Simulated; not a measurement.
Results of a calculation; reference values are marked as such.
Neutral praseodymium, configuration [Xe] 4f3 6s2. Code: a radial shooting solver on a logarithmic mesh with Libxc functionals. Model: scalar-relativistic Kohn-Sham, Wu-Cohen GGA, spin-polarised, spherical densities, point nucleus; open shells are filled with parallel spins first (spin-orbit coupling, left out, can overturn this in heavy ions).

Normalised radial functions P(r) = r R(r), r in bohr:

r	6s down
0.001159	0.0118
0.001571	0.0151
0.002146	0.0192
0.002932	0.0242
0.004005	0.0298
0.005428	0.0355
0.007415	0.0407
0.01013	0.0436
0.01384	0.0419
0.01876	0.0327
0.02562	0.0128
0.03501	-0.0173
0.04744	-0.0499
0.06481	-0.0699
0.08855	-0.0536
0.121	0.0083
0.1639	0.0814
0.224	0.0958
0.306	0.0011
0.418	-0.1272
0.5665	-0.1261
0.774	0.0516
1.057	0.2281
1.445	0.1875
1.958	-0.0725
2.675	-0.3758
3.654	-0.5284
4.952	-0.4741
6.765	-0.2697
9.242	-0.0989
12.63	-0.0209

6s down: eigenvalue -3.375 eV, 5 radial nodes at r = 0.0296, 0.117, 0.307, 0.719, 1.82 bohr, <r> = 4.53 bohr, 90 % of the charge inside 6.64 bohr.

Time and hardware: the calculation behind this took 0.28 s of wall time on one thread (processor not recorded).
